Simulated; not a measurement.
```yaml
crystal:
  periodic: [false, false, false]
  atoms:
    - {symbol: Ga, position_ang: [-0.364854, -3.199681, -0.090487]}
    - {symbol: C, position_ang: [0.967261, -0.109229, 0.001775]}
    - {symbol: C, position_ang: [0.182793, 1.607310, 0.042399]}
    - {symbol: C, position_ang: [-0.106755, -0.940509, -0.022514]}
    - {symbol: C, position_ang: [-1.130246, 1.410568, 0.033477]}
    - {symbol: C, position_ang: [1.418116, 1.120667, 0.033833]}
    - {symbol: C, position_ang: [-0.966307, 0.110884, 0.001507]}
basis:
  gaussian: {orbitals: aug-cc-pVDZ}
total_charge: 1
hamiltonian: {xc: {name: RPBE}, dispersion: d3bjatm}
scf: {omitted_lower_state_checks: [starts]}
output: {forces: true}
```

```sh
$ dft run in.yaml --threads 4 --pin off --events-out ev --progress --plain --max-ram 4787MiB
```

Output, abridged:

```
Functional definition: RPBE
1762 factors; their error is unknown
mean field evaluation 1: about -58531.0037 eV, gradient 1.0e2 eV
mean field evaluation 2: about -57105.1689 eV, gradient 5.0e2 eV
mean field evaluation 4: about -58579.1682 eV, gradient 3.2e1 eV
mean field evaluation 8: about -58582.0676 eV, gradient 4.0e0 eV
mean field evaluation 16: about -58582.0565 eV, gradient 3.3e-2 eV
mean field -58582.05652153 eV, -2152.8508688221 hartree, gradient 3.2e-5 eV, S^2 0.000000; 0 other end points of the search recorded, 0 dependent functions left out
reference -58582.05658821 eV, -2152.8508712726 hartree; 33, 33 occupied and 141, 141 virtual orbitals, 1762 factors
Total energy: -58583.49097050 eV, -2152.9035838495 hartree
Atom 0 at    -0.364854    -3.199681    -0.090487 Å, force    -0.001843    -0.018807     0.000458 eV/Å
Atom 1 at     0.967261    -0.109229     0.001775 Å, force     0.752111    -0.863415    -0.020309 eV/Å
Atom 2 at     0.182793     1.607310     0.042399 Å, force     0.129579     1.117673     0.029243 eV/Å
Atom 3 at    -0.106755    -0.940509    -0.022514 Å, force    -0.074781    -0.680495    -0.018076 eV/Å
Atom 4 at    -1.130246     1.410568     0.033477 Å, force    -0.800790     0.656620     0.014481 eV/Å
Atom 5 at     1.418116     1.120667     0.033833 Å, force     0.929038     0.461104     0.014762 eV/Å
Atom 6 at    -0.966307     0.110884     0.001507 Å, force    -0.933313    -0.672680    -0.020558 eV/Å
Dipole moment:    -0.041142    -0.362887    -0.010362 e Å
Checks for a lower state left out: starts
```

Run time 5.5 s (4 threads of Arm Neoverse N1 on a shared host).

The restricted singlet is unstable towards broken spin symmetry in Hartree–Fock (as tested in another run); at RKS RPBE-D3(BJ)-ATM/aug-cc-pVDZ this wasn't settled.

The dipole of an ion depends on the origin.
